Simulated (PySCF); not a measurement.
# Basis-set dependence of population analyses: `[SiH3]c1cnncn1`

Compound: C₃H₅N₃Si.
Cartesian coordinates in Å at the PBE0-D3(BJ)/def2-SVP level; atoms count from 1:
```
atom  x, y, z in Å
Si1    1.6265    0.6293   -0.0766
C2    -0.2676    0.8115   -0.0236
C3    -0.9204    2.0556    0.0157
N4    -2.2421    2.1599    0.0543
N5    -2.9626    1.0583    0.0549
C6    -2.3287   -0.1095    0.0158
N7    -1.0103   -0.2965   -0.0235
H8     1.9673   -0.8172   -0.1115
H9     2.2082    1.2856    1.1324
H10    2.1446    1.3285   -1.2906
H11   -0.3680    3.0013    0.0168
H12   -2.9682   -0.9991    0.0170
```

PBE0 throughout (PySCF), one geometry, spherical d and f functions. Isolated species at its PBE0-D3(BJ)/def2-SVP geometry, gas phase. The first 7 of 10 kinds of atom are listed.

Mulliken charges (e):

| basis | functions | Si1 | C2 | C3 | N4 | N5 | C6 | N7 |
| --- | --- | --- | --- | --- | --- | --- | --- | --- |
| pcSseg-0 | 77 | +0.601 | -0.228 | +0.071 | -0.311 | -0.331 | +0.321 | -0.598 |
| 6-31G* | 112 | +0.343 | +0.048 | -0.026 | -0.197 | -0.213 | +0.132 | -0.362 |
| cc-pVDZ | 127 | +0.274 | -0.067 | +0.106 | -0.123 | -0.152 | +0.168 | -0.223 |
| def2-SVP | 127 | +0.415 | -0.186 | +0.064 | -0.088 | -0.122 | +0.108 | -0.169 |
| aug-cc-pVDZ | 210 | -0.719 | -0.238 | +1.154 | -0.434 | -0.241 | +0.643 | -0.269 |
| 6-311+G(2d,p) | 227 | +0.387 | +0.335 | -0.552 | -0.044 | -0.209 | +0.119 | -0.209 |
| def2-TZVP | 253 | +0.159 | +0.059 | -0.122 | -0.077 | -0.116 | +0.031 | -0.219 |
| cc-pVTZ | 284 | +0.199 | -0.019 | -0.072 | -0.084 | -0.098 | +0.021 | -0.182 |
| IGLO-III | 304 | +0.733 | -0.035 | +0.048 | -0.192 | -0.191 | +0.201 | -0.353 |
| pcSseg-2 | 329 | +0.541 | -0.029 | +0.081 | -0.132 | -0.151 | +0.182 | -0.289 |

IAO charges (e):

```
        basis  functions     Si1      C2      C3      N4      N5      C6      N7
     pcSseg-0         77  +0.442  -0.130  -0.057  -0.117  -0.158  +0.068  -0.240
       6-31G*        112  +0.576  -0.124  -0.045  -0.119  -0.165  +0.095  -0.262
      cc-pVDZ        127  +0.565  -0.121  -0.048  -0.116  -0.162  +0.093  -0.260
     def2-SVP        127  +0.585  -0.126  -0.045  -0.116  -0.162  +0.095  -0.257
  aug-cc-pVDZ        210  +0.568  -0.117  -0.048  -0.123  -0.172  +0.098  -0.271
6-311+G(2d,p)        227  +0.601  -0.125  -0.047  -0.123  -0.172  +0.099  -0.272
    def2-TZVP        253  +0.609  -0.128  -0.046  -0.122  -0.171  +0.099  -0.270
      cc-pVTZ        284  +0.593  -0.125  -0.047  -0.121  -0.169  +0.098  -0.269
     IGLO-III        304  +0.608  -0.127  -0.047  -0.123  -0.172  +0.098  -0.271
     pcSseg-2        329  +0.607  -0.128  -0.047  -0.122  -0.171  +0.099  -0.271
```

Question: Which scheme is steadiest as the basis changes?

Answer: Largest range over the bases for any column: IAO 0.17 e, Mulliken 1.71 e. IAO charges move least and Mulliken charges most, counted in e.

Question: How much do the charges still move between the two largest bases, IGLO-III and pcSseg-2?

Answer: At most, over all atoms: Mulliken 0.192 e, IAO 0.001 e.

Question: What do the same runs give for the total energy, the frontier levels and the dipole moment?

Answer: 
```csv
basis,energy (Eh),HOMO (eV),LUMO (eV),μ (D)
pcSseg-0,-569.5222,-6.76,-2.52,3.25
6-31G*,-570.5426,-6.72,-2.08,2.56
cc-pVDZ,-570.5837,-6.71,-2.09,2.48
def2-SVP,-570.2641,-6.80,-2.25,2.62
aug-cc-pVDZ,-570.6023,-6.96,-2.34,2.66
"6-311+G(2d,p)",-570.6512,-7.01,-2.37,2.67
def2-TZVP,-570.6751,-6.94,-2.33,2.59
cc-pVTZ,-570.6674,-6.90,-2.28,2.53
IGLO-III,-570.6790,-6.99,-2.36,2.63
pcSseg-2,-570.6796,-6.98,-2.37,2.66
```

The dipole is fixed by the density alone, so its range of 0.77 D shows that the density itself changes with the basis, not only its division among atoms.

Timing: 10 timed runs behind this (inputs of 12 atoms) needed 6.9 to 60 s of wall time each (median 28 s), on one thread of Arm Neoverse V2. Among them: PBE0/pcSseg-0 NMR shielding, 6.9 s; PBE0/def2-SVP NMR shielding, 12 s; PBE0/aug-cc-pVDZ NMR shielding, 28 s; PBE0/6-311+G(2d,p) NMR shielding, 29 s; PBE0/cc-pVTZ NMR shielding, 43 s; PBE0/pcSseg-2 NMR shielding, 60 s. Each time covers all that its run computed. The hosts were shared with other jobs, which can slow a run.
